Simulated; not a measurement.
`[OH][Ti]([OH])([OH])[Br]` + `FB1C=C1` → `[OH][Ti]([OH])([OH])[F]` + `BrB1C=C1`  (redistribution)

Calculated with an electronic-structure code (gas phase, PBE0-D4/def2-TZVP geometries, no zero-point term in ΔE). CCSD(T)/CBS adds triple-zeta CCSD(T) − MP2 to the extrapolated MP2 energy (def2 sets, frozen cores). DFT in def2-TZVPP. B3LYP here is the variant with VWN-RPA as its local correlation; programs differ in this. For Br, Ti outer-core shells are correlated without core-valence functions, which leaves a few kJ/mol of doubt a bond. Scalar relativity is left out up to krypton. One conformer a species, not always the lowest.

(1) Is it downhill or uphill in electronic energy at CCSD(T)/CBS, and by how much? (An estimate is asked.)

(2) What do these levels give: PBE0-D4, CAM-B3LYP-D4, revPBE, r2SCAN, B3LYP, MP2/def2-SVP? (An estimate is asked.)

Largest T1 diagnostic among the species: 0.023, so the coupled-cluster value is less sure than usual.

## Answers

(1) The program gave: Uphill: ΔE = +6.6 kcal/mol.

(2) The calculation gave: PBE0-D4 6.0, CAM-B3LYP-D4 6.0, revPBE 4.4, r2SCAN 6.1, B3LYP 6.4, MP2/def2-SVP 7.2 kcal/mol.

Leaving LDA and LC-ωPBE aside and taking each functional with its dispersion term where it has one, the values, not all of them listed here, spread over 3.2 kcal/mol, from revPBE-D4 to BHLYP-D4. LDA lies +1.6 kcal/mol from PBE without D4. From BLYP to BHLYP (50 % exact exchange), in def2-TZVPP and without D4, ΔE moves by +1.4 kcal/mol. In def2-TZVPP, CCSD(T) changes the Hartree–Fock value by −1.3 kcal/mol (the triples alone add +0.8 kcal/mol) and MP2 changes it by −0.9 kcal/mol.

Wall times of runs on species here (6 to 8 atoms): revPBE-D4/def2-TZVPP single point (4 runs), 0.95 to 2.5 s each; PBE0-D4/def2-TZVPP single point (4 runs), 1.3 to 4 s each; CCSD(T)/def2-SVP single point (4 runs), 0.75 to 11 s each; CCSD(T)/def2-TZVPP single point (4 runs), 7 s to 4.7 min each. They ran on 2 to 8 threads of AMD EPYC 7B13 or Arm Neoverse V1. The hosts were shared with other jobs. The program was a development build.
